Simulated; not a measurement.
Np+, 92 electrons, occupied as [Rn] 5f4 6d1 7s1.

All-electron calculation, scalar-relativistic Kohn-Sham, PW91, spin-polarised, spherical densities, finite nucleus; open shells are filled with parallel spins first (spin-orbit coupling, left out, can overturn this in heavy ions); Fermi nuclear charge, rms radius 5.7436 fm. Program: a radial shooting solver on a logarithmic mesh with Libxc functionals.

Energy parts (hartree):
part                       energy
total                 -28750.4633
kinetic                33917.9036
electron-nucleus      -72847.6984
Hartree                10662.5147
exchange-correlation    -483.1831

Orbitals (lengths in bohr, moments of r in powers of bohr; <r^-3> diverges for s and p1/2; r(max) is where P^2 peaks; r(90%) holds 90 % of the orbital's charge):
orbital  occ.  eigenvalue (hartree)  <r^-3>      <r^2>    r(max)  r(90%)
1s up       1             -4374.602       -  0.0002540  0.007973  0.0249
1s down     1             -4374.602       -  0.0002540  0.007973  0.0249
2s up       1             -821.6575       -   0.003789   0.04752  0.0882
2s down     1             -821.6565       -   0.003789   0.04752  0.0882
2p up       3             -680.6299   49740   0.003405   0.04071  0.0862
2p down     3             -680.6290   49740   0.003404   0.04071  0.0862
3s up       1             -208.4152       -    0.02426    0.1346   0.214
3s down     1             -208.4012       -    0.02426    0.1346   0.214
3p up       3             -169.3479   12120    0.02611    0.1375   0.224
3p down     3             -169.3333   12120    0.02611    0.1375   0.224
3d up       5             -135.8833    1334    0.02176    0.1125   0.211
3d down     5             -135.8717    1334    0.02176    0.1125   0.211
4s up       1             -53.64984       -     0.1118    0.2994   0.450
4s down     1             -53.64013       -     0.1118    0.2994   0.450
4p up       3             -40.88463    3204     0.1307    0.3205   0.490
4p down     3             -40.87640    3203     0.1307    0.3205   0.490
4d up       5             -28.19114   322.1     0.1425    0.3234   0.520
4d down     5             -28.18209   322.0     0.1425    0.3234   0.520
4f up       7             -14.81007   72.29     0.1411    0.2804   0.538
4f down     7             -14.79608   72.29     0.1410    0.2804   0.537
5s up       1             -12.20042       -     0.4771    0.6209   0.922
5s down     1             -12.15271       -     0.4755    0.6203   0.920
5p up       3              -8.23619   765.1     0.6079    0.6904    1.05
5p down     3              -8.17309   770.4     0.6052    0.6894    1.04
5d up       5              -4.10115   62.86     0.8446    0.7795    1.25
5d down     5              -4.02189   63.46     0.8402    0.7775    1.25
5f up       4              -0.41662   6.221      2.395     1.020    2.26
5f down     0              -0.32750   6.184      2.479     1.016    2.30
6s up       1              -2.09314       -      2.301     1.317    2.04
6s down     1              -2.00314       -      2.314     1.318    2.04
6p up       3              -1.13888   123.6      3.542     1.575    2.56
6p down     3              -1.05813   121.4      3.577     1.580    2.57
6d up       1              -0.31539   4.625      9.542     2.296    4.37
6d down     0              -0.24975   4.359      9.888     2.314    4.44
7s up       1              -0.36876       -      14.78     3.233    5.22
7s down     0              -0.31000       -      14.87     3.324    5.19

The highest occupied level is 6d up at -8.582 eV. The configuration is held as typed, so some empty levels lie below it. The spin density at the nucleus is 186.7 e/bohr^3 (1s 0.7, 2s -1.3, 3s -8.7, 4s 8.7, 5s -39.3, 6s 16.6, 7s 210.1). The density falls to 0.001 e/bohr^3 at r = 4.70 bohr.

The calculation behind this took 0.29 s of wall time on one thread (processor not recorded).
